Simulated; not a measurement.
Values are calculated unless marked as measured or tabulated.
Question: These are the eigenvalues of the occupied orbitals of an atom or ion with whole-number occupations (hartree). Code: a radial shooting solver on a logarithmic mesh with Libxc functionals. Model: scalar-relativistic Kohn-Sham, LDA (Slater exchange, VWN5 correlation), spin-polarised, spherical densities, finite nucleus; Fermi nuclear charge, rms radius of each element as measured or else 0.836 A^(1/3) + 0.57 fm.

1s up: -5141.873
1s down: -5141.840
2s up: -1019.964
2s down: -1019.944
2p up: -831.4040
2p down: -831.3786
3s up: -290.6018
3s down: -290.5810
3p up: -239.0764
3p down: -239.0541
3d up: -199.3580
3d down: -199.3368
4s up: -102.9479
4s down: -102.9150
4p up: -85.97971
4p down: -85.94287
4d up: -70.74419
4d down: -70.70324
4f up: -55.37899
4f down: -55.33815
5s up: -48.38009
5s down: -48.22020
5p up: -42.16751
5p down: -41.99562

Which element is it, and in what charge state? The configuration may be excited. Open shells, if any, are filled with parallel spins first.

Answer: Z = 99, einsteinium, charge +33: Es33+ in [Kr] 4d10 4f14 5s2 5p4. The list shows which subshells hold electrons but not how many an open one holds; the 1s level, -5141.9 hartree, gives Z - s = 101.4 by -(Z - s)^2/2, which with screening and relativity narrows Z to a few neighbours, and the depths of the outer levels then fix element, charge and occupations together.

The run behind this took 0.34 s of wall time on one thread (processor not recorded).
